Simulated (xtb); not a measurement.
C2H4AlCl, SMILES C=[CH][AlH][Cl]. All values are semi-empirical tight-binding results from xtb (GFN2-xTB unless named), good for trends rather than for accurate numbers. Geometry optimised at GFN2-xTB. Other conformers were not sampled.

Optimised geometry:

Bonds (Å): Al1–H2 1.540, Al1–Cl3 2.023, Al1–C4 1.980, C4–C5 1.334, C4–H6 1.090, C5–H7 1.083, C5–H8 1.083. Bond angles (°): H2–Al1–Cl3 116.5, H2–Al1–C4 119.1, Cl3–Al1–C4 124.4, Al1–C4–C5 120.4, Al1–C4–H6 122.3, C5–C4–H6 117.3, C4–C5–H7 123.6, C4–C5–H8 121.2, H7–C5–H8 115.2.
Charge 0, spin multiplicity 1.

For metal compounds this method's bond lengths and energies can be far off.

point group as xtb finds it: Cs
orbital gap: 3.93 eV
zero-point energy: 30.1 kcal/mol
G − E(el) at 298.15 K (modified RRHO): 11.2 kcal/mol

Question: Give the atomic charges and the Wiberg bond orders between heavy atoms. (An estimate is asked for; the answer gives what the named calculation found.)

Answer: charges (e) Al1 0.33, H2 -0.13, Cl3 -0.16, C4 -0.13, C5 -0.06, H6 0.05, H7 0.04, H8 0.06. Bond orders Al1–Cl3 1.38, Al1–C4 1.00, C4–C5 1.91.
